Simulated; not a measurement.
Isolated molecules relaxed with PBE0-D4/def2-TZVP; ΔE leaves out vibrations. CCSD(T)/CBS is the MP2 limit (def2-TZVPP, def2-QZVPP) plus CCSD(T) − MP2 in def2-TZVPP, frozen cores. This one scheme is used for every species. DFT in def2-TZVPP. B3LYP here is the variant with VWN-RPA as its local correlation; programs differ in this. Each species was taken in one conformer, which may not be the lowest.

Reaction (redistribution): `CC(Cl)BS` + `BN` → `CC(Cl)BN` + `BS`

Question: Is it downhill or uphill in electronic energy at CCSD(T)/CBS, and by how much? (An estimate is asked.)

Answer: the program gave: Nearly level: ΔE = -0.3 kcal/mol.

Question: What do these levels give: r2SCAN-D4, PBE0-D4, B2PLYP, PBE0, B3LYP, HF/def2-TZVPP, SCS-MP2/def2-TZVPP, HF/def2-QZVPP, MP2/def2-QZVPP, SCS-MP2/def2-QZVPP, HF/CBS(def2), MP2/CBS(def2)? (Estimate.)

Answer: Computed: r2SCAN-D4 -0.3, PBE0-D4 -0.2, B2PLYP -0.7, PBE0 -0.7, B3LYP -1.2, HF/def2-TZVPP -2.4, SCS-MP2/def2-TZVPP -0.3, HF/def2-QZVPP -2.4, MP2/def2-QZVPP 0.2, SCS-MP2/def2-QZVPP -0.3, HF/CBS(def2) -2.4, MP2/CBS(def2) 0.2 kcal/mol.

Largest T1 diagnostic among the species: 0.015.

The D4 term adds +1.0 kcal/mol with B3LYP and +0.5 kcal/mol with PBE0; it sums over pairs of atoms, weighted by their polarisabilities, and B3LYP, whose exchange is more repulsive, gets the larger term. In def2-TZVPP, CCSD(T) changes the Hartree–Fock value by +2.0 kcal/mol (the triples alone add +0.4 kcal/mol) and MP2 changes it by +2.5 kcal/mol.

Wall-clock times of runs on species here (5 to 12 atoms): PBE0-D4/def2-TZVPP single point (4 runs), 0.55 to 2.9 s each; CCSD(T)/def2-TZVPP single point (4 runs), 1.5 s to 2.7 min each. They ran on 2 to 4 threads of various AMD EPYC, Arm Neoverse and Intel Xeon processors (where recorded). Some hosts were shared with other jobs. The program was a development build.
